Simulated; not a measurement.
Cost and result for the atomization energy of `CC1(F)C=C1[SiH3]` (13 atoms, 13 bonds).

Z-matrix (Å, degrees):
```
C
C 1 1.497
H 1 1.092 2 110.4
H 1 1.090 2 110.4 3 -120.3
H 1 1.093 2 110.5 3 119.4
F 2 1.395 1 108.8 3 -58.8
C 2 1.448 1 127.1 3 153.2
C 2 1.483 1 125.9 3 85.7
H 7 1.079 2 147.9 1 72.0
Si 8 1.843 2 146.6 1 -69.3
H 10 1.484 8 110.2 2 -178.9
H 10 1.484 8 109.0 2 -58.2
H 10 1.485 8 108.8 2 60.8
```

Charge 0, multiplicity 1. Geometry: relaxed with PBE0-D4/def2-TZVP. Program: an electronic-structure code. All runs use 4 threads of an Intel Xeon on a shared host. Times are those of one run each, without the atoms' runs, and a repeat can differ threefold. Electronic energies, without spin–orbit coupling; frozen cores. CCSD(T)/CBS adds CCSD(T) − MP2 in def2-TZVPP to the MP2 limit, and its time is that of the two runs behind it. T1 = 0.011. B3LYP takes the VWN-RPA correlation (the form of Gaussian; ORCA's B3LYP/G).

CCSD(T)/CBS is a level of theory with its own doubt, some kJ/mol a heavy atom from the limit and from the frozen cores, so smaller differences don't rank the functionals.

```tsv
level	functions	wall time	atomization (kcal/mol)	difference from CCSD(T)/CBS	per bond
PBE-D4/def2-TZVPP (with forces)	295	3.8 s	1242.8	33.1	2.5
PBE0-D4/def2-TZVPP	295	4.8 s	1221.0	11.3	0.9
r2SCAN-D4/def2-TZVPP (with forces)	295	6 s	1217.4	7.7	0.6
B3LYP-D4/def2-TZVPP (with forces)	295	7 s	1211.0	1.3	0.1
B2PLYP/def2-TZVPP	295	7.5 s	1199.1	-10.6	-0.8
ωB97X-V/def2-TZVPP	295	9.5 s	1216.6	6.9	0.5
ωB97M-V/def2-TZVPP (with forces)	295	13 s	1215.5	5.8	0.4
MP2/def2-QZVPP	565	31 s	1220.9	11.2	0.9
CCSD(T)/def2-TZVPP	295	7.9 min	1179.6	-30.1	-2.3
CCSD(T)/CBS(def2)	–	8.4 min	1209.7	0.0	0.0
```

In def2-TZVPP, CCSD(T) changes the Hartree–Fock value by +290.3 kcal/mol (the triples alone add +19.1 kcal/mol) and MP2 changes it by +313.8 kcal/mol; breaking electron pairs costs correlation energy, which Hartree–Fock lacks. The D4 term adds +10.3 kcal/mol with B3LYP and +5.4 kcal/mol with PBE0; it sums over pairs of atoms, weighted by their polarisabilities, and B3LYP, whose exchange is more repulsive, gets the larger term. From PBE to PBE0 (25 % exact exchange), in def2-TZVPP and without D4, the atomization energy moves by −20.8 kcal/mol: exact exchange takes away binding that semilocal exchange gives to molecules.
